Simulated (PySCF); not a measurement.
Species: C₇H₁₀N₂.
SMILES with atom numbers: `[CH3:1][N:2]([CH3:3])[c:4]1[cH:5][cH:6][cH:7][n:8][cH:9]1` (hydrogens: H10, H11, H12 on C1; H13, H14, H15 on C3; H16 on C5; H17 on C6; H18 on C7; H19 on C9)

The same species was optimised twice, with GFN2-xTB and with PBE0-D3(BJ)/def2-SVP (PySCF), and the same property calculations (PySCF, gas phase) were run on both structures.

```
     coordinate  GFN2-xTB  PBE0-D3(BJ)/def2-SVP  change
      C4–C9 (Å)     1.408                 1.417  +0.009
      N8–C9 (Å)     1.315                 1.324  +0.009
      C6–C7 (Å)     1.386                 1.393  +0.007
      C7–N8 (Å)     1.323                 1.330  +0.007
      C5–C6 (Å)     1.382                 1.389  +0.007
      C4–C5 (Å)     1.403                 1.410  +0.007
      C1–N2 (Å)     1.442                 1.437  -0.005
      N2–C3 (Å)     1.443                 1.439  -0.004
      N2–C4 (Å)     1.371                 1.374  +0.003
   C1–N2–C3 (°)     118.3                 119.7    +1.4
   C5–C6–C7 (°)     119.1                 119.4    +0.3
   C1–N2–C4 (°)     119.9                 119.6    -0.3
   C4–C5–C6 (°)     119.7                 119.4    -0.3
   C5–C4–C9 (°)     115.7                 116.0    +0.3
   C6–C7–N8 (°)     122.2                 122.0    -0.2
   C4–C9–N8 (°)     124.3                 124.1    -0.2
   C3–N2–C4 (°)     119.6                 119.8    +0.2
C1–N2–C4–C5 (°)        -5                    -4      +1
```

Rotational constants: A = 3601, B = 1256, C = 943.6 MHz (GFN2-xTB) against A = 3562, B = 1250, C = 936.9 MHz (PBE0-D3(BJ)/def2-SVP).

On the GFN2-xTB structure: HOMO (eV) -5.77 [PBE0/pcSseg-1]; LUMO (eV) -0.37 [PBE0/pcSseg-1]; dipole (D) 3.89 [PBE0/pcSseg-1]; GIAO shielding of C1/C3 (mean) (ppm) 144.8 [PBE0/pcSseg-1]; GIAO shielding of N2 (ppm) 206.3 [PBE0/pcSseg-1]; GIAO shielding of C4 (ppm) 39.9 [PBE0/pcSseg-1]; GIAO shielding of C5 (ppm) 66.9 [PBE0/pcSseg-1]; GIAO shielding of C6 (ppm) 58.6 [PBE0/pcSseg-1]; GIAO shielding of C7 (ppm) 44.0 [PBE0/pcSseg-1]; GIAO shielding of N8 (ppm) -95.0 [PBE0/pcSseg-1]; GIAO shielding of C9 (ppm) 49.4 [PBE0/pcSseg-1].

Q: What do these properties become on the PBE0-D3(BJ)/def2-SVP structure?

A: 
```json
{"property": "HOMO (eV)", "level": "PBE0/pcSseg-1", "on GFN2-xTB": "-5.77", "on PBE0-D3(BJ)/def2-SVP": "-5.78", "change": "-0.01"}
{"property": "LUMO (eV)", "level": "PBE0/pcSseg-1", "on GFN2-xTB": "-0.37", "on PBE0-D3(BJ)/def2-SVP": "-0.43", "change": "-0.06"}
{"property": "dipole (D)", "level": "PBE0/pcSseg-1", "on GFN2-xTB": "3.89", "on PBE0-D3(BJ)/def2-SVP": "3.90", "change": "+0.01"}
{"property": "energy, GFN2-xTB geometry as zero (kcal/mol)", "level": "PBE0/pcSseg-1", "on GFN2-xTB": "0.0", "on PBE0-D3(BJ)/def2-SVP": "-0.3", "change": "-0.3"}
{"property": "GIAO shielding of C1/C3 (mean) (ppm)", "level": "PBE0/pcSseg-1", "on GFN2-xTB": "144.8", "on PBE0-D3(BJ)/def2-SVP": "143.8", "change": "-1.0"}
{"property": "GIAO shielding of N2 (ppm)", "level": "PBE0/pcSseg-1", "on GFN2-xTB": "206.3", "on PBE0-D3(BJ)/def2-SVP": "204.8", "change": "-1.5"}
{"property": "GIAO shielding of C4 (ppm)", "level": "PBE0/pcSseg-1", "on GFN2-xTB": "39.9", "on PBE0-D3(BJ)/def2-SVP": "38.4", "change": "-1.5"}
{"property": "GIAO shielding of C5 (ppm)", "level": "PBE0/pcSseg-1", "on GFN2-xTB": "66.9", "on PBE0-D3(BJ)/def2-SVP": "65.0", "change": "-1.9"}
{"property": "GIAO shielding of C6 (ppm)", "level": "PBE0/pcSseg-1", "on GFN2-xTB": "58.6", "on PBE0-D3(BJ)/def2-SVP": "56.2", "change": "-2.4"}
{"property": "GIAO shielding of C7 (ppm)", "level": "PBE0/pcSseg-1", "on GFN2-xTB": "44.0", "on PBE0-D3(BJ)/def2-SVP": "41.9", "change": "-2.1"}
{"property": "GIAO shielding of N8 (ppm)", "level": "PBE0/pcSseg-1", "on GFN2-xTB": "-95.0", "on PBE0-D3(BJ)/def2-SVP": "-99.7", "change": "-4.7"}
{"property": "GIAO shielding of C9 (ppm)", "level": "PBE0/pcSseg-1", "on GFN2-xTB": "49.4", "on PBE0-D3(BJ)/def2-SVP": "47.4", "change": "-2.0"}
```

The heavy atoms differ by 0.027 Å rms after alignment. Among bonds between heavy atoms C4–C9 and N8–C9 change most and about equally (+0.009 Å). Changes are differences of the printed values. Neither structure is proved a minimum here.

Shape of the structure used: `[CH3:1][N:2]([CH3:3])[c:4]1[cH:5][cH:6][cH:7][n:8][cH:9]1`: C1–N2–C4–C5 -4°.

Wall-clock times with 19 atoms in the input: PBE0/pcSseg-1 NMR shielding (2 runs), 28 to 35 s each; PBE0-D3(BJ)/def2-SVP geometry optimisation, 79 s. They ran on one thread (processor not recorded). Each time covers all that its run computed.
